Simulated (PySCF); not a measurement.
**Nuclear quadrupole coupling in Ag(CO)(CF3)**

Ag(CO)(CF3), C2AgF3O (singlet state).
Structure used (PBE0-D3(BJ)/def2-SVP), in Å, numbered top down from 1:
```
atom  x, y, z in Å
Ag1   -0.0112    0.0102    0.6854
C2    -0.0360    0.0852    2.7405
O3    -0.0476    0.1273    3.8642
C4     0.0176   -0.0468   -1.4214
F5    -1.0970   -0.5921   -1.9612
F6     1.0487   -0.7643   -1.9254
F7     0.1255    1.1805   -1.9821
```

Field gradients from the PBE0/pcSseg-1 (def2-TZVP on Ag) density (PySCF, non-relativistic but for the core potentials past Kr), principal values in atomic units, ordered |Vxx| ≤ |Vyy| ≤ |Vzz|:

| atom | Vxx | Vyy | Vzz |
| --- | --- | --- | --- |
| O3 | 0.3113 | 0.3114 | -0.6226 |

Find the asymmetry η = (Vxx − Vyy)/Vzz and the couplings χ = eQV/h (234.96 MHz × Q in barn × V in au), with Q(17O) = −0.0256 b.

| atom | environment | nucleus | η | χzz (MHz) | χxx (MHz) | χyy (MHz) |
| --- | --- | --- | --- | --- | --- | --- |
| O3 | oxygen bonded to C | 17O | 0.00 | 3.745 | -1.872 | -1.873 |

The gradient is axial or nearly so (η below 0.05) at O3. The tensor is traceless: Vxx + Vyy + Vzz = 0.

What is Vzz at O3 in SI units (1 au = 9.71736 × 10²¹ V/m²)?

-0.6226 au = -6.050 × 10²¹ V/m².

And the gradient at the other heavy atoms, for which no coupling is worked out here?

```json
{"atom": "C2", "environment": "carbon bonded to Ag and O", "Vzz (au)": "-0.870", "η": "0.00"}
{"atom": "C4", "environment": "carbon bonded to Ag and 3 F", "Vzz (au)": "-0.550", "η": "0.00"}
{"atom": "F5", "environment": "fluorine bonded to C", "Vzz (au)": "2.776", "η": "0.06"}
{"atom": "F6", "environment": "fluorine bonded to C", "Vzz (au)": "2.776", "η": "0.06"}
{"atom": "F7", "environment": "fluorine bonded to C", "Vzz (au)": "2.775", "η": "0.06"}
```

Isolated species at its PBE0-D3(BJ)/def2-SVP geometry, gas phase. Atoms past krypton carry effective core potentials; spin–orbit coupling is left out. The small basis limits the accuracy of the gradients.

Timing: the PBE0/pcSseg-1 Ag:def2-TZVP NMR shielding run behind this (7 atoms in its input) took 11 s of wall time on one thread (processor not recorded).
